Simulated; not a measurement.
Values are calculated unless marked as measured or tabulated.
Species: Tm. Configuration: [Kr] 4d10 4f13 5s2 5p5.5 6s2 7s0.5 (fractional occupations, a model configuration).

Code: a radial shooting solver on a logarithmic mesh with Libxc functionals. Model: scalar-relativistic Kohn-Sham, LDA (Slater exchange, Perdew-Zunger correlation), spin-polarised, spherical densities, finite nucleus; open shells are filled with parallel spins first (spin-orbit coupling, left out, can overturn this in heavy ions); Fermi nuclear charge, rms radius 5.2256 fm.

Energy parts (eV):
part                      energy
total                 -368906.44
kinetic                400787.30
electron-nucleus      -906581.16
Hartree                144411.87
exchange-correlation    -7524.46

Orbitals (lengths in bohr, moments of r in powers of bohr; r(90%) holds 90 % of the orbital's charge):
orbital  occ.  eigenvalue (eV)  r(90%)   <1/r>      <r>
1s up       1        -59227.26  0.0363   79.00  0.02003
1s down     1        -59227.22  0.0363   79.00  0.02003
2s up       1        -9997.822   0.132   18.41  0.08494
2s down     1        -9997.778   0.132   18.41  0.08494
2p up       3        -8833.326   0.123   16.96  0.07543
2p down     3        -8833.278   0.123   16.96  0.07543
3s up       1        -2249.814   0.324   6.793   0.2212
3s down     1        -2249.347   0.324   6.793   0.2212
3p up       3        -1897.050   0.330   6.338   0.2205
3p down     3        -1896.583   0.330   6.339   0.2204
3d up       5        -1460.115   0.311   6.008   0.1999
3d down     5        -1459.744   0.311   6.009   0.1999
4s up       1        -446.3745   0.716   2.874   0.4982
4s down     1        -445.4583   0.716   2.873   0.4982
4p up       3        -330.3767   0.770   2.625   0.5289
4p down     3        -329.4723   0.770   2.625   0.5289
4d up       5        -176.1897   0.861   2.319   0.5721
4d down     5        -175.2926   0.861   2.318   0.5721
5s up       1         -58.2123    1.77   1.084    1.224
5s down     1         -57.4663    1.77   1.082    1.226
5p up       3         -31.4452    2.15  0.8972    1.456
5p down   2.5         -30.8059    2.16  0.8936    1.462
4f up       7          -8.0103    1.39   1.698   0.7941
4f down     6          -7.1442    1.40   1.693   0.8000
6s up       1          -5.9947    5.30  0.3504    3.597
6s down     1          -5.8931    5.32  0.3481    3.615
6p up       0          -2.4585    7.84  0.2457    5.139
6p down     0          -2.3763    7.70  0.2474    5.090
7s up     0.5          -1.0010    15.0  0.1175    10.50
7s down     0          -0.8356    15.6  0.1153    10.76

The highest occupied level is 7s up at -1.001 eV. The configuration is held as typed, so some empty levels lie below it. Spin moment in Bohr magnetons: 2.

Time and hardware: the calculation behind this needed 0.34 s (wall time) on one thread (processor not recorded).
